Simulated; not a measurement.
Species: the lawrencium ion Lr+. Configuration: [Rn] 5f14 7s2.

Method: Dirac Kohn-Sham, PBE, spin-unpolarised, spherical densities, finite nucleus; Fermi nuclear charge, rms radius 5.95 fm (estimated from 0.836 A^(1/3) + 0.57 fm); computed with a radial shooting solver on a logarithmic mesh with Libxc functionals.

Energy parts (eV):
total: -1026585.42
kinetic: 1351055.81
electron-nucleus: -2737025.18
Hartree: 375552.84
exchange-correlation: -16168.89

Orbitals (lengths in bohr, moments of r in powers of bohr; <r^-3> diverges for s and p1/2):
orbital  occ.  eigenvalue (eV)  <r^-3>
1s1/2       2        -153259.0       -
2s1/2       2        -29946.04       -
2p1/2       2        -29048.52       -
2p3/2       4        -22218.45   53710
3s1/2       2        -7825.545       -
3p1/2       2        -7401.096       -
3p3/2       4        -5781.699   14020
3d3/2       4        -5115.220    2523
3d5/2       6        -4811.698    1801
4s1/2       2        -2124.055       -
4p1/2       2        -1923.376       -
4p3/2       4        -1477.986    3936
4d3/2       4        -1162.441   681.2
4d5/2       6        -1084.833   470.8
4f5/2       6        -669.0732   123.9
4f7/2       8        -647.1385   114.0
5s1/2       2        -502.3439       -
5p1/2       2        -417.5862       -
5p3/2       4        -299.3339    1037
5d3/2       4        -175.5230   155.5
5d5/2       6        -158.2176   105.1
5f5/2       6         -20.9449   15.81
5f7/2       8         -18.2906   14.01
6s1/2       2         -78.1030       -
6p1/2       2         -52.2234       -
6p3/2       4         -33.7599   147.2
7s1/2       2         -11.4424       -

The highest occupied level is 7s1/2 at -11.442 eV. The electron density at the nucleus is 1.574e+07 e/bohr^3. The density falls to 0.001 e/bohr^3 at r = 4.57 bohr. Summed over all electrons, <r^2> = 70.20 bohr^2, which gives a Langevin (diamagnetic) susceptibility term of -55.6 x 10^-6 cm^3/mol. For comparison, the ionisation energy in NIST's Atomic Spectra Database is 14.54 eV (theoretical). In exact Kohn-Sham theory the highest level is minus the ionisation energy, but local and semilocal functionals leave it too shallow, through self-interaction and a potential that decays too fast; potentials with the right tail come closer.

Cost: the calculation behind this took 0.26 s on one thread (processor not recorded).
